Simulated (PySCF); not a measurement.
Species: C8H14O2Si2.
SMILES: `O[Si@]1(CC=C)CC[Si@@H](O1)C#CC`

The closed-shell ground state was solved at several levels (PySCF, density fitting, gas phase, non-relativistic). One conformer (not necessarily the lowest) at the PBE0-D3(BJ)/def2-SVP geometry, without solvent, vibrations or thermal averaging.

```
        level  basis functions  HOMO (eV)  LUMO (eV)  gap (eV)  dipole (D)
 KT3/pcSseg-1              288      -6.07      -0.96      5.11        0.83
PBE0/pcSseg-1              288      -7.19      -0.06      7.13        0.83
```

(1) Estimate the row for CAM-B3LYP/def2-SVPD, a basis of 366 functions; the other rows only guide the guess.

(2) Over all these levels, which gives the widest orbital gap and which the narrowest?

(3) How far do the dipole and the HOMO energy spread over the levels?

## Answers

(1) HOMO -8.50 eV, LUMO 0.87 eV, gap 9.37 eV, dipole 0.71 D.

(2) CAM-B3LYP/def2-SVPD (range-separated hybrid) has the widest, 9.37 eV, and KT3/pcSseg-1 (GGA) the narrowest, 5.11 eV. Functional and basis both differ between the two, so the spread mixes both effects.

(3) The dipole runs from 0.71 to 0.83 D (mean 0.79 D) and the HOMO from -8.50 to -6.07 eV.

Wall time of the runs with 26 atoms in the input: PBE0/pcSseg-1 NMR shielding, 2 min; KT3/pcSseg-1 NMR shielding, 2.1 min; TDDFT CAM-B3LYP/def2-SVPD, 4.4 min. They ran on 2 threads of Intel Xeon Platinum 8175M. This isn't a like-for-like benchmark. The hosts were shared with other jobs.
